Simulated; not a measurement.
Task: Spin polarisation of the 4s1 shell in neutral copper. Start: [Ar] 3d10 4s(up 0.5, down 0.5); electrons of 4s are moved from spin down to spin up, other shells keep equal spins. Method: non-relativistic Kohn-Sham, PBE, spin-polarised, spherical densities, point nucleus; computed with a radial shooting solver on a logarithmic mesh with Libxc functionals. Estimate the energy gained and the exchange splitting at a moment of 1 Bohr magnetons.

Result: At moment 1 the spin-polarisation energy is -0.232 eV and the 4s exchange splitting 0.942 eV, that is 0.942 eV per Bohr magneton; E = -I m^2/4 would give I = 0.929 eV.

Time and hardware: two timed runs behind this took 0.17 s of wall time each, on one thread (processor not recorded).
